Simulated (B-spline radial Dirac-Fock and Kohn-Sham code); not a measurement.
# Relative photoemission cross sections at Al Kα (taken as 1486.9 eV): 4d3/2, 4d5/2, Gd to Hs

The computed values come from a radial atomic solver: Dirac-Hartree-Slater photoionisation with all multipoles and Dirac-Fock thresholds. Cross sections are relative to C 1s, computed as 13.92 kb at this energy; β is from the dipole term. Free atoms in their tabulated ground configurations, whose changes along a row show as steps; without correlation, outer binding energies come out low.

| Z | element | σ 4d3/2 | σ 4d5/2 | β 4d5/2 | binding 4d5/2 (eV) |
| --- | --- | --- | --- | --- | --- |
| 64 | Gd | 4.20 | 6.04 | 1.34 | 158.0 |
| 65 | Tb | 4.39 | 6.32 | 1.34 | 156.8 |
| 66 | Dy | 4.63 | 6.66 | 1.33 | 163.3 |
| 67 | Ho | 4.87 | 7.00 | 1.33 | 169.9 |
| 68 | Er | 5.10 | 7.34 | 1.32 | 176.6 |
| 69 | Tm | 5.34 | 7.68 | 1.32 | 183.4 |
| 70 | Yb | 5.57 | 8.01 | 1.31 | 190.2 |
| 71 | Lu | 5.83 | 8.40 | 1.30 | 205.7 |
| 72 | Hf | 6.10 | 8.80 | 1.29 | 221.7 |
| 73 | Ta | 6.37 | 9.21 | 1.28 | 238.3 |
| 74 | W | 6.65 | 9.62 | 1.27 | 255.4 |
| 75 | Re | 6.93 | 10.0 | 1.26 | 273.1 |
| 76 | Os | 7.20 | 10.5 | 1.25 | 291.2 |
| 80 | Hg | 8.31 | 12.2 | 1.20 | 368.9 |
| 81 | Tl | 8.58 | 12.6 | 1.18 | 395.8 |
| 82 | Pb | 8.86 | 13.0 | 1.17 | 423.5 |
| 86 | Rn | 9.89 | 14.7 | 1.09 | 542.1 |
| 88 | Ra | 10.4 | 15.5 | 1.03 | 615.9 |
| 89 | Ac | 10.6 | 15.9 | 1.01 | 652.6 |
| 90 | Th | 10.8 | 16.3 | 0.97 | 689.9 |
| 91 | Pa | 11.0 | 16.7 | 0.94 | 716.5 |
| 92 | U | 11.2 | 17.1 | 0.91 | 748.6 |
| 93 | Np | 11.4 | 17.5 | 0.87 | 780.9 |
| 94 | Pu | 11.6 | 17.8 | 0.83 | 807.9 |
| 95 | Am | 11.7 | 18.1 | 0.79 | 840.6 |
| 96 | Cm | 11.9 | 18.5 | 0.74 | 879.5 |
| 97 | Bk | 12.0 | 18.8 | 0.70 | 906.8 |
| 98 | Cf | 12.1 | 19.1 | 0.64 | 940.4 |
| 102 | No | 12.4 | 20.1 | 0.39 | 1078.6 |
| 103 | Lr | 12.5 | 20.3 | 0.32 | 1124.6 |
| 104 | Rf | 12.5 | 20.6 | 0.23 | 1165.0 |
| 105 | Db | 12.5 | 20.8 | 0.14 | 1209.4 |
| 106 | Sg | 12.5 | 21.0 | 0.05 | 1254.6 |
| 107 | Bh | 12.2 | 21.1 | -0.05 | 1300.6 |
| 108 | Hs | 10.7 | 21.2 | -0.14 | 1347.4 |
